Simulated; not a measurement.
The program was given this input:
Input:
```yaml
crystal:
  periodic: [false, false, false]
  atoms:
    - {symbol: Cl, position_ang: [-0.00000000, -0.00000000, -1.31702698]}
    - {symbol: Ge, position_ang: [0.00000000, 0.00000000, 0.69967058]}
basis:
  gaussian:
    orbitals: def2-SVPD
hamiltonian:
  xc: {name: wB97M-V}
total_charge: 1
accuracy: high
```

### Question
What does this run give for the total energy, number of basis functions?

### Answer

The total energy is -2536.4040 Eh and the number of basis functions is 65.
